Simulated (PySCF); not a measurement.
## At (astatine, neutral) across methods

[Xe] 4f14 5d10 6s1 6p6, 2S determinant (an excited configuration). Computed with PySCF 2.14 in x2c-TZVPPall with one added diffuse shell each of s, p, d, f type (12s8p7d4f, 99 functions), with the spin-free X2C one-electron Hamiltonian (Gaussian nucleus).

| method | E (hartree) | mean ε 6s α (eV) | mean ε 6p α (eV) | mean ε 6p β (eV) | Σ⟨r²⟩ (bohr²) | ⟨S²⟩ |
| --- | --- | --- | --- | --- | --- | --- |
| UHF | -22866.61378 | -28.417 | -11.887 | -9.225 | 79.42 | 0.786 |
| r2SCAN | -22873.05 | -21.386 | -8.009 | -7.227 | 77.70 | 0.758 |
| wB97M-V | -22871.70 | -25.340 | -10.946 | -9.821 | 78.15 | 0.755 |
| PBE0 | -22872.84 | -22.682 | -8.843 | -7.871 | 77.78 | 0.755 |
| TPSSh | -22872.18 | -21.459 | -8.161 | -7.409 | 77.69 | 0.753 |
| LDA | -22859.67 | -20.752 | -7.727 | -7.260 | 77.64 | 0.751 |
| PBE | -22873.19 | -20.498 | -7.584 | -7.052 | 77.85 | 0.752 |

Task: Estimate the same row for LC-wPBE.

Result: E (hartree) = -22872.87; mean ε 6s α (eV) = -26.075; mean ε 6p α (eV) = -11.437; mean ε 6p β (eV) = -10.158; Σ⟨r²⟩ (bohr²) = 77.37; ⟨S²⟩ = 0.756.

Spin-orbit coupling, which splits the p, d and f shells strongly at this Z, is absent.
